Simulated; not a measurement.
Results of a calculation; reference values are marked as such.
Initial-state core-level shifts of the dubnium ion Db2+ when its valence configuration changes from [Rn] 5f14 6d2 7s1. Code: a radial shooting solver on a logarithmic mesh with Libxc functionals. Model: scalar-relativistic Kohn-Sham, PBE, spin-unpolarised, spherical densities, point nucleus. Shifts are changes of the shell-averaged eigenvalues in eV (positive: less bound).

| valence | 3s | 4f | 5p | 5d |
|---|---|---|---|---|
| 5f14 6d2 7p1 | -1.893 | -1.896 | -1.895 | -1.892 |
| 5f12 6d2 7s1 7p2 | -23.963 | -23.706 | -22.470 | -21.669 |
| 5f13.5 6d2 7s1 7p0.5 | -5.794 | -5.748 | -5.492 | -5.311 |
| 5f14 6d3 | +1.750 | +1.739 | +1.746 | +1.764 |
| 5f14 6d1 7s1 7p1 | -3.791 | -3.779 | -3.781 | -3.796 |
| 5f13 6d2 7s1 7p1 | -11.725 | -11.621 | -11.074 | -10.700 |
| 5f14 6d1.5 7s1 7p0.5 | -1.882 | -1.877 | -1.878 | -1.886 |
| 5f13 6d1 7s2 7p1 | -13.836 | -13.710 | -13.153 | -12.793 |
| 5f11 6d2 7s1 7p3 | -36.669 | -36.207 | -34.133 | -32.854 |

Timing: 10 timed runs behind this took 0.18 to 0.22 s of wall time each (median 0.19 s), on one thread (processor not recorded).
